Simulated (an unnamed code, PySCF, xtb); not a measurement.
Pulling on the Si4–H5 bond in BeH4OSi (SMILES [BeH][O][SiH3]) (multiplicity 1 held, fragments rigid). Energies count from the point at 1.481 Å.
Geometry at that point (charge 0, multiplicity 1):
```xyz
7

Be    -1.5733    -0.9306     1.0320
H     -2.5663    -1.5179     1.6833
O     -0.5220    -0.3087     0.3424
Si     0.7004     0.4143    -0.4594
H      0.7902    -0.1299    -1.8341
H      1.9793     0.1660     0.2455
H      0.4603     1.8742    -0.5299
```

Restricted levels (R-, RO-) in cc, def2 and unpolarised 6-31G sets keep to the state of the molecule at rest. U- levels take the lowest unrestricted solution at each point, which mixes spins at long bonds. Levels need not reach the same state.

Correlated levels freeze the cores. Rows in 6-31G* carry no dispersion term and start afresh at each structure (6-31G* with six Cartesian d functions).

Programs: the unnamed code with Gaussian orbitals; PySCF for 6-31G* rows; xtb for the GFN methods. Each number belongs to the level named beside it. The GFN methods have no spin term and hold the electronic entropy of 300 K.

```json
[
 {"level": "GFN2-xTB", "energy at R = 4.740 Å (kcal/mol)": "102.53"},
 {"level": "R-HF/cc-pV(T+d)Z", "energy at R = 4.740 Å (kcal/mol)": "170.36"},
 {"level": "R-r2SCAN/cc-pV(T+d)Z", "energy at R = 4.740 Å (kcal/mol)": "[?]"},
 {"level": "R-B3LYP/6-31G*", "energy at R = 4.740 Å (kcal/mol)": "132.13"},
 {"level": "R-B3LYP/cc-pV(T+d)Z", "energy at R = 4.740 Å (kcal/mol)": "129.28"},
 {"level": "U-wB97X-V/cc-pV(T+d)Z", "energy at R = 4.740 Å (kcal/mol)": "97.85"},
 {"level": "R-MP2/cc-pV(T+d)Z", "energy at R = 4.740 Å (kcal/mol)": "131.84"},
 {"level": "U-SCS-MP2/cc-pV(T+d)Z", "energy at R = 4.740 Å (kcal/mol)": "97.62"},
 {"level": "R-CCSD(T)/cc-pV(T+d)Z", "energy at R = 4.740 Å (kcal/mol)": "83.19"}
]
```

At this length restricted CCSD(T) has broken down: its 83.19 kcal/mol, well below the two unrestricted values, is a failure of the method on a closed-shell reference and not the bond's true energy.

Problem. Some entries are withheld; supply them.

Solution. 
- R-r2SCAN/cc-pV(T+d)Z, energy at R = 4.740 Å (kcal/mol): 126.71

Doubts at one or more of the structures used: a restricted determinant that unrestricted orbitals would lower (R-HF/cc-pV(T+d)Z, R-r2SCAN/cc-pV(T+d)Z, R-B3LYP/6-31G*, R-B3LYP/cc-pV(T+d)Z, R-MP2/cc-pV(T+d)Z, R-CCSD(T)/cc-pV(T+d)Z); a spin-contaminated determinant (U-wB97X-V/cc-pV(T+d)Z, U-SCS-MP2/cc-pV(T+d)Z); other coupled-cluster roots lie near (R-CCSD(T)/cc-pV(T+d)Z); T1 above 0.05 (R-CCSD(T)/cc-pV(T+d)Z).
